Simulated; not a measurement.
A nudged elastic band was laid between two geometries of GaH4N (6 atoms, charge 0, multiplicity 1).

These are results of an electronic-structure code, RKS PBE-D4/def2-SVPD, not measurements.

| Item | Value |
| --- | --- |
| movable images | 7 |
| climbing image | yes |
| spring | 5.0 eV/Å² |
| optimiser | quadratic models (default) |
| start path | through a guess of the saddle point |
| force threshold | 0.03 eV/Å |
| iteration limit | 60 |
| end points | relaxed |

Image 0:

```xyz
6
Properties=species:S:1:pos:R:3
Ga 0.114 -0.766 0.412
H 1.515 -0.968 1.086
N -0.130 0.832 -0.449
H 0.580 1.561 -0.503
H -1.095 -1.763 0.387
H -0.985 1.104 -0.932
```

Image 8:

```xyz
6
Properties=species:S:1:pos:R:3
Ga -0.842 -0.585 -0.069
H 1.947 -0.226 0.908
N -0.643 0.990 -0.725
H 1.620 0.343 0.503
H -0.674 -1.941 0.646
H -1.408 1.420 -1.263
```

Which bonds break or form, and what moves?

Bonds broken: Ga1–H2, N3–H4. Bonds formed: H2–H4. GaH4N becomes GaH2N + H2.

What energy profile does the band end with?

The forces met the threshold. The highest image is number 5 of 0 to 8, 2.98 eV above the first end and 0.48 eV above the last; the last end lies 2.50 eV above the first. Neighbouring images differ by up to 1.3 eV, so the band resolves the path poorly. A vibrational analysis at the climbing image gives one clearly imaginary mode, 1113i cm⁻¹: a first-order saddle point. The orbitals stay closed-shell, which can raise the energy where a bond breaks towards radicals; this wasn't checked here.

```json
{"image": "0", "path coordinate (Å)": "0.00", "energy (eV)": "0.00", "Ga1–H2 (Å)": "1.57", "N3–H4 (Å)": "1.02", "H2–H4 (Å)": "3.13"}
{"image": "1", "path coordinate (Å)": "0.40", "energy (eV)": "0.08", "Ga1–H2 (Å)": "1.57", "N3–H4 (Å)": "1.02", "H2–H4 (Å)": "2.73"}
{"image": "2", "path coordinate (Å)": "0.80", "energy (eV)": "0.32", "Ga1–H2 (Å)": "1.57", "N3–H4 (Å)": "1.02", "H2–H4 (Å)": "2.28"}
{"image": "3", "path coordinate (Å)": "1.20", "energy (eV)": "0.87", "Ga1–H2 (Å)": "1.62", "N3–H4 (Å)": "1.03", "H2–H4 (Å)": "1.79"}
{"image": "4", "path coordinate (Å)": "1.61", "energy (eV)": "2.14", "Ga1–H2 (Å)": "1.77", "N3–H4 (Å)": "1.16", "H2–H4 (Å)": "1.34"}
{"image": "5", "path coordinate (Å)": "2.01", "energy (eV)": "2.98", "Ga1–H2 (Å)": "1.95", "N3–H4 (Å)": "1.49", "H2–H4 (Å)": "0.95"}
{"image": "6", "path coordinate (Å)": "2.44", "energy (eV)": "2.70", "Ga1–H2 (Å)": "2.26", "N3–H4 (Å)": "1.88", "H2–H4 (Å)": "0.80"}
{"image": "7", "path coordinate (Å)": "2.88", "energy (eV)": "2.53", "Ga1–H2 (Å)": "2.59", "N3–H4 (Å)": "2.27", "H2–H4 (Å)": "0.78"}
{"image": "8", "path coordinate (Å)": "3.31", "energy (eV)": "2.50", "Ga1–H2 (Å)": "2.98", "N3–H4 (Å)": "2.65", "H2–H4 (Å)": "0.77"}
```

What is the geometry of the highest image?


```xyz
6
Properties=species:S:1:pos:R:3
Ga -0.421 -0.685 0.151
H 1.396 -0.166 0.651
N -0.246 0.935 -0.546
H 1.014 0.547 0.157
H -0.804 -2.103 0.671
H -0.940 1.472 -1.084
```

Time of the run: 2.2 min on 2 threads of Arm Neoverse N1 (shared host), peak memory 0.15 GiB.
